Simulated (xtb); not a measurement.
C6H18Si2, charge +2, singlet, at a GFN2-xTB geometry of the parent state (a state made from the parent by changing its charge); GFN1-xTB (xtb).

Input for xtb:
```
$ xtb mol.xyz --gfn 1 --chrg 2 --uhf 0 --json

# file mol.xyz
26

C     -1.85250354    -0.75341260    -1.64491509
Si    -1.15751455    -0.19252911     0.04867828
C     -2.11542853     1.38464731     0.55933844
C     -1.59427803    -1.55639574     1.31949060
Si     1.15751455     0.19252911    -0.04867828
C      1.85250354     0.75341260     1.64491509
C      1.59427803     1.55639574    -1.31949060
C      2.11542853    -1.38464731    -0.55933844
H     -1.38122298    -1.67339640    -1.97770833
H     -1.67730056    -0.00252223    -2.40956825
H     -2.92336754    -0.93233716    -1.60300705
H     -3.18676964     1.20960247     0.60524631
H     -1.80050263     1.73611210     1.53735739
H     -1.94720648     2.19230528    -0.14678963
H     -2.66467346    -1.73677739     1.36677783
H     -1.11614133    -2.49769952     1.06540523
H     -1.26551507    -1.28301853     2.31769233
H      2.92336754     0.93233716     1.60300705
H      1.38122298     1.67339640     1.97770833
H      1.67730056     0.00252223     2.40956825
H      1.26551507     1.28301853    -2.31769233
H      1.11614133     2.49769952    -1.06540523
H      2.66467346     1.73677739    -1.36677783
H      1.80050263    -1.73611210    -1.53735739
H      1.94720648    -2.19230528     0.14678963
H      3.18676964    -1.20960247    -0.60524631
```

**Question.** What does xtb print? Leave out banner, timings and long lists.

**Answer.** 
```
   ID    Z sym.   atoms
    1    6 C      1, 3, 4, 6-8
    2   14 Si     2, 5
    3    1 H      9-26

           -------------------------------------------------
          |                Calculation Setup                |
           -------------------------------------------------

           -------------------------------------------------
          |                 G F N 1 - x T B                 |
           -------------------------------------------------

          ...................................................
          :                      SETUP                      :
          :.................................................:
          :  # basis functions                  80          :
          :  # atomic orbitals                  78          :
          :  # shells                           54          :
          :  # electrons                        48          :
          :  # halogen bonds                     0          :
          :  max. iterations                   250          :
          :  Hamiltonian                  GFN1-xTB          :
          :  restarted?                      false          :
          :  GBSA solvation                  false          :
          :  PC potential                    false          :
          :  electronic temp.          300.0000000     K    :
          :  accuracy                    1.0000000          :
          :  -> integral cutoff          0.2500000E+02      :
          :  -> integral neglect         0.1000000E-07      :
          :  -> SCF convergence          0.1000000E-05 Eh   :
          :  -> wf. convergence          0.2000000E-04 e    :
          :  Broyden damping             0.4000000          :
          :  net charge                          2          :
          :  unpaired electrons                  0          :
          ...................................................

 iter      E             dE          RMSdq      gap      omega  full diag
   1    -25.2966604 -0.252967E+02  0.804E+00    1.25       0.0  T
   2    -25.3547828 -0.581223E-01  0.473E+00    0.89       1.0  T
   3    -25.2782690  0.765138E-01  0.132E+00    1.24       1.0  T
   4    -25.3653073 -0.870384E-01  0.224E-01    0.88       1.0  T
   5    -25.3665077 -0.120040E-02  0.100E-01    0.95       1.0  T
   6    -25.3667700 -0.262269E-03  0.278E-02    0.92       1.0  T
   7    -25.3668160 -0.459616E-04  0.218E-03    0.93       9.0  T
[...]
         :: total energy             -25.000177073325 Eh    ::
[...]
     #   Z sym  total        # sym  WBO       # sym  WBO       # sym  WBO
 ---------------------------------------------------------------------------
     1   6 C    3.987 --     2 Si   1.026    10 H    0.924     9 H    0.924
                            11 H    0.892
     2  14 Si   4.158 --     3 C    1.026     4 C    1.026     1 C    1.026
                             5 Si   0.377
     3   6 C    3.987 --     2 Si   1.026    13 H    0.924    14 H    0.924
                            12 H    0.892
     4   6 C    3.987 --     2 Si   1.026    17 H    0.924    16 H    0.924
                            15 H    0.892
     5  14 Si   4.158 --     8 C    1.026     7 C    1.026     6 C    1.026
                             2 Si   0.377
     6   6 C    3.987 --     5 Si   1.026    20 H    0.924    19 H    0.924
                            18 H    0.892
     7   6 C    3.987 --     5 Si   1.026    21 H    0.924    22 H    0.924
                            23 H    0.892
     8   6 C    3.987 --     5 Si   1.026    24 H    0.924    25 H    0.924
                            26 H    0.892
     9   1 H    0.987 --     1 C    0.924
    10   1 H    0.987 --     1 C    0.924
    11   1 H    0.979 --     1 C    0.892
    12   1 H    0.979 --     3 C    0.892
    13   1 H    0.987 --     3 C    0.924
    14   1 H    0.987 --     3 C    0.924
    15   1 H    0.979 --     4 C    0.892
    16   1 H    0.987 --     4 C    0.924
    17   1 H    0.987 --     4 C    0.924
    18   1 H    0.979 --     6 C    0.892
    19   1 H    0.987 --     6 C    0.924
    20   1 H    0.987 --     6 C    0.924
    21   1 H    0.987 --     7 C    0.924
    22   1 H    0.987 --     7 C    0.924
    23   1 H    0.979 --     7 C    0.892
    24   1 H    0.987 --     8 C    0.924
    25   1 H    0.987 --     8 C    0.924
    26   1 H    0.979 --     8 C    0.892
 ---------------------------------------------------------------------------

Topologies differ in total number of bonds
Writing topology from bond orders to xtbtopo.mol

 dipole moment from electron density (au)
     X       Y       Z
  -0.0000  -0.0000   0.0000  total (Debye):    0.000

           -------------------------------------------------
          | TOTAL ENERGY              -25.000177073325 Eh   |
          | GRADIENT NORM               0.111504922366 Eh/α |
          | HOMO-LUMO GAP               0.930969683595 eV   |
           -------------------------------------------------

normal termination of xtb
```
